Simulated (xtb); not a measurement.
Here is a job for xtb.
```
$ xtb mol.xyz --gfn 0 --chrg 0 --uhf 2 --json

# file mol.xyz
4

F     -1.75854617    -0.86921053     0.20925575
As     0.07555063    -0.21534643     0.07876260
F      1.94209977     0.34601691    -0.01789853
F     -0.46057259     1.31279719    -0.48015343
```

### Question
Estimate the partial charges in atom order that GFN0-xTB in xtb returns for this input.

### Answer
F1 -0.09, As2 0.28, F3 -0.09, F4 -0.09

### Question
Predict the total energy from GFN0-xTB.

### Answer
-14.0378 Eh
